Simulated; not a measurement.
Species: the astatine ion At2+. Configuration: [Hg] 6p3.

All-electron calculation, Dirac Kohn-Sham, PBEsol, spin-unpolarised, spherical densities, finite nucleus; open shells fill j = l - 1/2 first; Fermi nuclear charge, rms radius 5.5391 fm. Program: a radial shooting solver on a logarithmic mesh with Libxc functionals.

Energy parts (Ry):
part                        energy
total                  -45825.2249
kinetic                 54020.2639
electron-nucleus      -116430.6153
Hartree                 17403.1320
exchange-correlation     -818.0056

Orbitals (lengths in bohr, moments of r in powers of bohr; <r^-3> diverges for s and p1/2; r(max) is where P^2 peaks):
orbital  occ.  eigenvalue (Ry)      <r>  <r^-3>    r(max)      <r^2>  small-component weight
1s1/2       2        -7030.713  0.01530       -  0.009304  0.0003256                1.06e-01
2s1/2       2        -1274.634  0.06361       -   0.05458   0.004858                2.46e-02
2p1/2       2        -1226.606  0.05197       -   0.03965   0.003396                2.47e-02
2p3/2       4        -1035.633  0.06126   26560   0.04771   0.004572                2.15e-02
3s1/2       2        -311.9559   0.1654       -    0.1536    0.03144                8.34e-03
3p1/2       2        -290.0296   0.1560       -    0.1428    0.02845                8.29e-03
3p3/2       4        -246.9839   0.1729    6366    0.1590    0.03471                7.35e-03
3d3/2       4        -210.9988   0.1498    1123    0.1231    0.02633                7.24e-03
3d5/2       6        -201.9427   0.1549   901.3    0.1275    0.02802                7.00e-03
4s1/2       2        -74.45903   0.3633       -    0.3441     0.1491                2.92e-03
4p1/2       2        -64.81110   0.3633       -    0.3409     0.1503                2.83e-03
4p3/2       4        -54.05398   0.3984    1600    0.3734     0.1804                2.46e-03
4d3/2       4        -38.34382   0.4001   259.0    0.3632     0.1848                2.26e-03
4d5/2       6        -36.33730   0.4111   202.8    0.3729     0.1949                2.17e-03
4f5/2       6        -15.85774   0.4149   46.54    0.3252     0.2044                1.81e-03
4f7/2       8        -15.38030   0.4208   43.94    0.3296     0.2102                1.78e-03
5s1/2       2        -14.98912   0.7893       -    0.7371     0.6976                8.37e-04
5p1/2       2        -11.53360   0.8345       -    0.7672     0.7837                7.49e-04
5p3/2       4         -9.33514   0.9203   323.5    0.8419     0.9533                6.31e-04
5d3/2       4         -4.41051    1.100   38.23    0.9499      1.387                4.43e-04
5d5/2       6         -4.12100    1.136   29.30    0.9779      1.481                4.18e-04
6s1/2       2         -2.69234    1.893       -     1.697      4.010                1.62e-04
6p1/2       2         -1.86973    2.187       -     1.921      5.381                1.19e-04
6p3/2       1         -1.59393    2.435   39.88     2.143      6.663                9.64e-05

The highest occupied level is 6p3/2 at -21.686 eV. The density falls to 0.001 e/bohr^3 at r = 3.96 bohr. Summed over all electrons, <r^2> = 53.36 bohr^2, which gives a Langevin (diamagnetic) susceptibility term of -42.3 x 10^-6 cm^3/mol. The electron density at the nucleus is 3.499e+06 e/bohr^3. For comparison, the ionisation energy in NIST's Atomic Spectra Database is 26.58 eV (semi-empirical). In exact Kohn-Sham theory the highest level is minus the ionisation energy, but local and semilocal functionals leave it too shallow, through self-interaction and a potential that decays too fast; potentials with the right tail come closer.

Beside tabulated values, note that spin-unpolarised runs miss the spin-polarisation part of the exchange energy of open shells.

Run time: the calculation behind this needed 0.19 s on one thread (processor not recorded).
